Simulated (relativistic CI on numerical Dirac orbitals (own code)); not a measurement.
**Mc78+: sensitivity of the levels to the model**

Base calculation: Dirac-Coulomb-Breit CI, KLI orbitals optimised for each configuration, QED by a radiative potential, unscaled Slater integrals.

Configuration list (outside the closed core [Ar] 3d10): 4s2.4p6.4d, 4s2.4p6.4f, 4s2.4p5.4d2, 4s2.4p5.4d.4f, 4s.4p6.4d2, 4s.4p6.4d.4f, 4s2.4p6.5s, 4s2.4p6.5p, 4s2.4p5.4d.5s, 4s2.4p6.5d, 4s2.4p6.5f, 4s2.4p6.5g, 4s2.4p5.4d.5p, 4s.4p6.4f.5s, 4p6.4d2.4f, 4s2.4p6.6s, 4s2.4p5.4d.5d, 4p6.4d3, 4p5.4d4, 4p5.4d3.4f, 4p6.4d.4f2, 4p6.4f3, 4p5.4d2.4f2, 4p5.4d.4f3, 4p6.4f2.5s, 4s.4p6.4f2, 4s.4p5.4f3, 4s.4p6.4f.5p, 4s.4p5.4f2.5p, 4p6.4f2.5p. Double excitations out of closed p, d and f shells are left out; levels of such configurations are missing from the list, as are those of other unlisted configurations, and high levels can miss mixing partners. These lack a partner that the ground configuration has and come out too high: 4s2.4p5.4d.5s, 4s2.4p5.4d.5p, 4s2.4p5.4d.5d, 4s2.4p6.5d, 4s2.4p6.5f.

Variants: (1) Breit term removed; (2) only the first 3 configurations. Shifts of the energy above 4s2.4p6.4d 2D_3/2, in eV, for the lowest level and the first level of each name with at least 55 % of one term (blank where a level changes its place among those of its configuration and J or its character, or is not in the variant):

```csv
Level,Base,Δ(1),Δ(2)
4s2.4p6.4d 2D_3/2,0.000,0.000,0.000
4s2.4p6.4d 2D_5/2,186.767,+2.697,+0.007
4s2.4p5.4d2 4D°_1/2,318.522,+0.877,-2.451
4s2.4p5.4d2 4G°_9/2,499.293,+4.212,-2.162
4s2.4p5.4d2 2H°_11/2,507.747,+4.773,-2.093
4s2.4p5.4d2 2G°_9/2,522.777,+4.264,-2.342
4s2.4p5.4d2 2P°_1/2,556.100,+3.582,-2.263
4s2.4p6.4f 2F°_5/2,585.523,+4.148,-2.219
4s2.4p6.4f 2F°_7/2,616.936,+5.863,-2.076
4s2.4p5.4d2 4G°_11/2,685.040,+7.155,-2.101
4s2.4p5.4d.4f 4G_5/2,851.061,+5.081,
4s2.4p5.4d.4f 4D_1/2,870.210,+4.963,
```

At this charge energies of transitions that change n are usually good to better than 1 %, and those within a shell (Δn = 0) to a few per cent.

Ionisation energy from the two ground configurations alone: base 6348.66 eV; Breit term removed 6356.22 eV.

LS names give the leading component of a level, which can be under half, so a name can repeat, a term be missing and a line seem to break the LS rules.

Timing: 3 timed runs behind this took 0.09 to 9.2 s of wall time each, on one thread of Intel Xeon 6975P-C (Granite Rapids). The hosts were shared with other jobs.
